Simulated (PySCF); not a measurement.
# Energy of At²⁺ (astatine, charge +2) between two integer charges

The 6p alpha orbital of [Xe] 4f14 5d10 6s2 6p3 is emptied in steps (occupation f), with all orbitals relaxed, ending at [Xe] 4f14 5d10 6s2 6p2. Computed with PySCF 2.14 in def2-TZVPPD with the def2 core potential (60 electrons), with scalar relativity through the core potential. The exact energy is a straight line in f; departures are measured from the line between the end points of the same method.

Q: Among UHF, LDA, PBE, PBE0, r2SCAN, LC-wPBE, BHandHLYP, wB97X, TPSS, MN15, which shows the largest delocalisation error (convex curve), and which is closest to linear?

A: Most convex: LDA (-1.173 eV at f = 0.5); closest to linear: UHF (0.101 eV).

| f | UHF (eV) | LDA (eV) | PBE (eV) | PBE0 (eV) | r2SCAN (eV) | LC-wPBE (eV) | BHandHLYP (eV) | wB97X (eV) | TPSS (eV) | MN15 (eV) |
| --- | --- | --- | --- | --- | --- | --- | --- | --- | --- | --- |
| 1 | 0.000 | 0.000 | 0.000 | 0.000 | 0.000 | 0.000 | 0.000 | 0.000 | 0.000 | 0.000 |
| 0.75 | 0.077 | -0.878 | -0.853 | -0.620 | -0.797 | -0.104 | -0.409 | -0.164 | -0.832 | -0.490 |
| 0.5 | 0.101 | -1.173 | -1.136 | -0.824 | -1.049 | -0.135 | -0.545 | -0.221 | -1.106 | -0.644 |
| 0.25 | 0.075 | -0.879 | -0.851 | -0.616 | -0.778 | -0.098 | -0.409 | -0.167 | -0.826 | -0.475 |
| 0 | 0.000 | 0.000 | 0.000 | 0.000 | 0.000 | 0.000 | 0.000 | 0.000 | 0.000 | 0.000 |

```json
{"method": "UHF", "E(f=0) − E(f=1) (eV)": "28.239", "−ε at f=1 (eV)": "28.654", "−ε at f=0.5 (eV)": "28.234"}
{"method": "LDA", "E(f=0) − E(f=1) (eV)": "28.855", "−ε at f=1 (eV)": "24.180", "−ε at f=0.5 (eV)": "28.852"}
{"method": "PBE", "E(f=0) − E(f=1) (eV)": "28.626", "−ε at f=1 (eV)": "24.076", "−ε at f=0.5 (eV)": "28.631"}
{"method": "PBE0", "E(f=0) − E(f=1) (eV)": "28.743", "−ε at f=1 (eV)": "25.428", "−ε at f=0.5 (eV)": "28.756"}
{"method": "r2SCAN", "E(f=0) − E(f=1) (eV)": "28.888", "−ε at f=1 (eV)": "24.590", "−ε at f=0.5 (eV)": "28.944"}
{"method": "LC-wPBE", "E(f=0) − E(f=1) (eV)": "28.783", "−ε at f=1 (eV)": "28.213", "−ε at f=0.5 (eV)": "28.800"}
{"method": "BHandHLYP", "E(f=0) − E(f=1) (eV)": "28.626", "−ε at f=1 (eV)": "26.445", "−ε at f=0.5 (eV)": "28.626"}
{"method": "wB97X", "E(f=0) − E(f=1) (eV)": "28.358", "−ε at f=1 (eV)": "27.488", "−ε at f=0.5 (eV)": "28.352"}
{"method": "TPSS", "E(f=0) − E(f=1) (eV)": "28.598", "−ε at f=1 (eV)": "24.155", "−ε at f=0.5 (eV)": "28.614"}
{"method": "MN15", "E(f=0) − E(f=1) (eV)": "28.801", "−ε at f=1 (eV)": "26.156", "−ε at f=0.5 (eV)": "28.843"}
```

Reference removal energy between the ground levels: 26.58 ± 0.05 eV (semi-empirical (NIST evaluation); NIST Atomic Spectra Database, ionization energies). The calculation has no spin-orbit coupling. UHF lacks correlation.
